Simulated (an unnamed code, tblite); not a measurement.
Spin states of [TcO(CH3)4]- (C4H12OTc⁻), formally d², each relaxed with PBE-D4/def2-SVPD in the unnamed code. Electronic energies in the gas phase.

In the def2 sets Tc takes a core potential; there is no spin–orbit coupling. The xTB rows come from tblite. HSE06 is defined as in plane-wave codes, on full-range PBE exchange. Correlated methods freeze 5 core orbitals; core or outer-core shells of Tc are correlated, in sets that lack core-valence functions.

Singlet geometry (C4 within 0.1 Å):

```xyz
18

Tc    0.208   -0.544    0.505
O     0.662   -1.730    1.605
C     1.081   -0.810   -1.426
H     2.168   -1.022   -1.318
H     1.004    0.145   -1.993
H     0.611   -1.606   -2.048
C     1.519    1.142    0.498
H     1.006    1.997    0.003
H     2.486    0.982   -0.030
H     1.719    1.463    1.545
C    -1.119    0.910    1.334
H    -0.633    1.666    1.992
H    -1.928    0.396    1.899
H    -1.618    1.459    0.505
C    -1.557   -1.043   -0.590
H    -2.509   -0.922   -0.026
H    -1.480   -2.089   -0.962
H    -1.619   -0.395   -1.493
```

Triplet geometry:

Cartesian coordinates in Å:
```
Tc -0.405 -0.012 0.390
O -1.652 -0.048 1.592
C -0.808 -0.889 -1.487
H -1.018 -1.975 -1.420
H 0.144 -0.751 -2.048
H -1.618 -0.374 -2.043
C 0.567 -1.930 0.924
H 1.448 -2.158 0.279
H -0.146 -2.779 0.827
H 0.920 -1.916 1.979
C 1.429 0.908 0.888
H 1.970 0.387 1.704
H 1.322 1.986 1.123
H 2.029 0.812 -0.046
C -0.963 1.918 -0.541
H -0.919 2.746 0.201
H -2.005 1.883 -0.933
H -0.295 2.194 -1.390
```

Run but left out: HF/STO-3G (triplet: ⟨S²⟩ 2.79, where a pure state has 2.00).

Only these spin states were relaxed.

Second-order perturbation terms are unreliable where d shells bring near-degenerate states, and here MP2/def2-TZVPD lies more than 0.4 eV from the median of the functionals without such a term.

```tsv
level	triplet − singlet (kcal/mol)	lowest of these	remarks
GFN1-xTB	44.5	singlet	–
GFN2-xTB	43.1	singlet	–
HF/def2-TZVPD	6.1	singlet	spin-contaminated (⟨S²⟩ 2.14) (triplet), test for broken spin undecided (singlet)
PBE-D4/def2-TZVPD	29.6	singlet	HOMO above zero (singlet), HOMO above zero (triplet)
r2SCAN-D4/def2-TZVPD	24.6	singlet	HOMO above zero (singlet), HOMO above zero (triplet)
r2SCANh-D4/def2-TZVPD	23.7	singlet	HOMO above zero (singlet), HOMO above zero (triplet)
PBE0-D4/def2-TZVPD	26.6	singlet	–
r2SCAN0-D4/def2-TZVPD	22.4	singlet	–
HSE06-D4/def2-TZVPD	26.6	singlet	HOMO above zero (triplet)
CAM-B3LYP-D4/def2-TZVPD	26.6	singlet	–
B2PLYP/def2-TZVPD	28.7	singlet	test for broken spin undecided (singlet)
MP2/def2-TZVPD	39.5	singlet	spin-contaminated (⟨S²⟩ 2.14) (triplet), test for broken spin undecided (singlet)
```

| state | donor atoms | mean metal–ligand distance (Å) | range (Å) |
| --- | --- | --- | --- |
| singlet | 5 | 2.045 | 1.68–2.14 |
| triplet | 5 | 2.077 | 1.73–2.21 |

⟨S²⟩ at PBE0-D4/def2-TZVPD: singlet 0.00 (pure 0.00), triplet 2.02 (pure 2.00).

Change of the triplet − singlet gap on mixing in exact exchange, in kcal/mol: PBE to PBE0 (25 % exact exchange) -3.0; r2SCAN to r2SCANh (10 % exact exchange) -0.9; r2SCAN to r2SCAN0 (25 % exact exchange) -2.2.

The xTB methods have no spin-polarisation term.

Time and hardware: timed runs behind this (inputs of 18 atoms), wall time on Intel Xeon Platinum 8488C. Of these: r2SCAN-D4/def2-TZVPD single point in the unnamed code (2 runs), 7.5 to 11 s each on 4 threads; r2SCANh-D4/def2-TZVPD single point in the unnamed code (2 runs), 7.5 to 15 s each on 4 threads; r2SCAN0-D4/def2-TZVPD single point in the unnamed code (2 runs), 7.5 to 17 s each on 4 threads; CAM-B3LYP-D4/def2-TZVPD single point in the unnamed code (2 runs), 8.5 to 17 s each on 4 threads; PBE-D4/def2-SVPD relaxation in the unnamed code (2 runs), 25 to 42 s each on 4 threads. The times give a sense of scale, and aren't a controlled comparison. The hosts were shared with other jobs. The unnamed code was a development build.
